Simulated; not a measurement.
Input (CCSD(T)/aug-cc-pVDZ):

Input:
```yaml
crystal:
  periodic: [false, false, false]
  atoms:
    - {symbol: C, position_ang: [2.05138966, -1.21546272, -0.33073949]}
    - {symbol: C, position_ang: [1.73696216, 0.11493678, 0.28849803]}
    - {symbol: C, position_ang: [0.46805525, 0.65845792, 0.47603676]}
    - {symbol: C, position_ang: [-0.83239356, 0.30600869, 0.12624755]}
    - {symbol: C, position_ang: [-1.96414939, 1.25240776, 0.38496655]}
    - {symbol: C, position_ang: [-1.22434257, -0.85620951, -0.73609525]}
    - {symbol: H, position_ang: [1.69948151, -1.31816083, -1.36985024]}
    - {symbol: H, position_ang: [3.13588724, -1.37738922, -0.35804507]}
    - {symbol: H, position_ang: [1.62348854, -2.08680524, 0.20645389]}
    - {symbol: H, position_ang: [2.55590034, 0.59684171, 0.81304403]}
    - {symbol: H, position_ang: [0.50266030, 1.59952960, 1.03419412]}
    - {symbol: H, position_ang: [-2.38980866, 1.70404229, -0.54044256]}
    - {symbol: H, position_ang: [-2.82960826, 0.76938054, 0.87904765]}
    - {symbol: H, position_ang: [-1.65317999, 2.08478047, 1.02509324]}
    - {symbol: H, position_ang: [-1.54143622, -0.55112189, -1.75817984]}
    - {symbol: H, position_ang: [-0.42175866, -1.58130854, -0.85938186]}
    - {symbol: H, position_ang: [-2.09475536, -1.40062229, -0.32541816]}
basis:
  gaussian:
    orbitals: aug-cc-pVDZ
total_charge: -1
magnetization: {spin_polarized: false}
correlation: {method: ccsd_t, electrons: outside_noble_gas}
output: {forces: true}
```

End of the output:

```
cycle   1  -25.70931729 eV  change   -9.3e-1 eV  update   1.2e-1
cycle   2  -26.35665546 eV  change   -6.5e-1 eV  update   3.7e-2
cycle   3  -26.52038848 eV  change   -1.6e-1 eV  update   2.3e-2
cycle   4  -26.53905862 eV  change   -1.9e-2 eV  update   8.4e-3
cycle   5  -26.53269301 eV  change    6.4e-3 eV  update   5.9e-3
cycle   6  -26.53231037 eV  change    3.8e-4 eV  update   3.7e-3
cycle   7  -26.53269871 eV  change   -3.9e-4 eV  update   2.6e-3
cycle   8  -26.53213467 eV  change    5.6e-4 eV  update   1.9e-3
cycle   9  -26.53213821 eV  change   -3.5e-6 eV  update   1.1e-3
cycle  10  -26.53319502 eV  change   -1.1e-3 eV  update   6.2e-4
cycle  11  -26.53271694 eV  change    4.8e-4 eV  update   3.9e-4
cycle  12  -26.53267721 eV  change    4.0e-5 eV  update   2.9e-4
cycle  13  -26.53258159 eV  change    9.6e-5 eV  update   1.7e-4
cycle  14  -26.53252522 eV  change    5.6e-5 eV  update   1.0e-4
cycle  15  -26.53258132 eV  change   -5.6e-5 eV  update   4.6e-5
cycle  16  -26.53261552 eV  change   -3.4e-5 eV  update   2.9e-5
cycle  17  -26.53262165 eV  change   -6.1e-6 eV  update   1.8e-5
cycle  18  -26.53261798 eV  change    3.7e-6 eV  update   1.2e-5
cycle  19  -26.53261725 eV  change    7.3e-7 eV  update   7.6e-6
cycle  20  -26.53261621 eV  change    1.0e-6 eV  update   3.7e-6
cycle  21  -26.53261577 eV  change    4.4e-7 eV  update   2.6e-6
cycle  22  -26.53261653 eV  change   -7.6e-7 eV  update   1.5e-6
cycle  23  -26.53261677 eV  change   -2.4e-7 eV  update   1.1e-6
perturbative correction -1.06566941 eV, -0.0391626286 hartree
the calculation of the forces begins
1.16 GiB of device memory are held for the factors and their scratch space
Total energy: -6382.61453689 eV, -234.5567579392 hartree
Atom 0 at     2.051390    -1.215463    -0.330739 Å, force    -0.071613    -0.226883    -0.128565 eV/Å
Atom 1 at     1.736962     0.114937     0.288498 Å, force     0.630612    -0.168270    -0.181176 eV/Å
Atom 2 at     0.468055     0.658458     0.476037 Å, force    -0.238010     0.409841     0.161408 eV/Å
Atom 3 at    -0.832394     0.306009     0.126248 Å, force    -0.403051    -0.277760     0.019479 eV/Å
Atom 4 at    -1.964149     1.252408     0.384967 Å, force    -0.155353     0.058067     0.012355 eV/Å
Atom 5 at    -1.224343    -0.856210    -0.736095 Å, force    -0.098437    -0.067204    -0.097670 eV/Å
Atom 6 at     1.699482    -1.318161    -1.369850 Å, force    -0.122117    -0.008977    -0.374504 eV/Å
Atom 7 at     3.135887    -1.377389    -0.358045 Å, force     0.457803    -0.050596    -0.009421 eV/Å
Atom 8 at     1.623489    -2.086805     0.206454 Å, force    -0.184020    -0.295195     0.239133 eV/Å
Atom 9 at     2.555900     0.596842     0.813044 Å, force     0.388584     0.257408     0.257574 eV/Å
Atom 10 at     0.502660     1.599530     1.034194 Å, force     0.024122     0.422396     0.262158 eV/Å
Atom 11 at    -2.389809     1.704042    -0.540443 Å, force    -0.098739     0.137999    -0.376699 eV/Å
Atom 12 at    -2.829608     0.769381     0.879048 Å, force    -0.274752    -0.190666     0.182239 eV/Å
Atom 13 at    -1.653180     2.084780     1.025093 Å, force     0.141758     0.368208     0.290994 eV/Å
Atom 14 at    -1.541436    -0.551122    -1.758180 Å, force    -0.091211     0.168069    -0.379416 eV/Å
Atom 15 at    -0.421759    -1.581309    -0.859382 Å, force     0.382161    -0.357024    -0.046644 eV/Å
Atom 16 at    -2.094755    -1.400622    -0.325418 Å, force    -0.287737    -0.179411     0.168755 eV/Å
Dipole moment:    -0.268707    -0.200682    -0.023359 e Å
```
